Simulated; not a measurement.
Isolated molecules relaxed with PBE0-D4/def2-TZVP; ΔE leaves out vibrations. CCSD(T)/CBS adds triple-zeta CCSD(T) − MP2 to the extrapolated MP2 energy (def2 sets, frozen cores). This one scheme is used for every species. For Ge outer-core shells are correlated without core-valence functions, which leaves a few kJ/mol of doubt a bond. Scalar relativity is left out up to krypton.

Consider the formal exchange of groups at a Ge–N bond: `[NH2][GeH3]` + `CBC` → `C[B](C)[GeH3]` + NH₃.

```json
{"species": "`[NH2][GeH3]`", "MP2/def2-SVP energy (Eh)": "-2132.83304"}
{"species": "`CBC`", "MP2/def2-SVP energy (Eh)": "-104.79929"}
{"species": "`C[B](C)[GeH3]`", "MP2/def2-SVP energy (Eh)": "-2181.29308"}
{"species": "NH₃", "MP2/def2-SVP energy (Eh)": "-56.33509"}
```

Task: Work out ΔE.

Result: ΔE = (-2181.29308) + (-56.33509) − (-2132.83304) − (-104.79929) = 0.00416 Eh = +10.9 kJ/mol. CCSD(T)/CBS gives -1.9 kJ/mol.

Largest T1 diagnostic among the species: 0.011.

At CCSD(T), def2-SVP lies +9.4 kJ/mol from the extrapolated value and def2-TZVPP +3.4 kJ/mol. Leaving LDA and LC-ωPBE aside and taking each functional with its dispersion term where it has one, the values, not all of them listed here, spread over 17.1 kJ/mol, from PBE-D4 to B2PLYP. LDA lies −5.5 kJ/mol from PBE without D4.

Wall-clock times of runs on species here (4 to 13 atoms): LC-wPBE/def2-TZVPP single point, 0.75 s on 2 threads; PBE0-D4/def2-TZVP vibrational analysis (4 runs), 7.5 s to 2.8 min each on 2 to 4 threads. The processor was AMD EPYC 7R13 (where recorded). Some hosts were shared, and the program was a development build.
